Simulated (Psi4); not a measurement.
C$_{2}$H$_{6}$N (SMILES C[CH]N), doublet, at a GFN2-xTB geometry.

Here is a job for Psi4.
```
memory 2 GB

molecule {
0 2
  C    -1.24102663    0.21832096    0.05808953
  C     0.04187806   -0.52789987    0.05079988
  N     1.22703780    0.19702767   -0.12900707
  H    -2.03841948   -0.41392474    0.44464473
  H    -1.16376074    1.10673607    0.68627095
  H    -1.54178267    0.55252764   -0.94477418
  H     0.06280098   -1.52863019   -0.34799316
  H     1.22149345    1.09300043    0.34134908
  H     2.06529520   -0.33142950    0.07021572
}

set basis 3-21g
set reference uks

energy('pbe0')
print_variables()
```

What does this run give for the <S^2>, total energy?


```yaml
"<S^2>": 0.753
total_energy: -133.611990 Ha
```

These values belong to the state on which the SCF converged, which isn't shown to be the lowest.

Roughly what does it cost on one core?

very roughly 10 core-seconds.
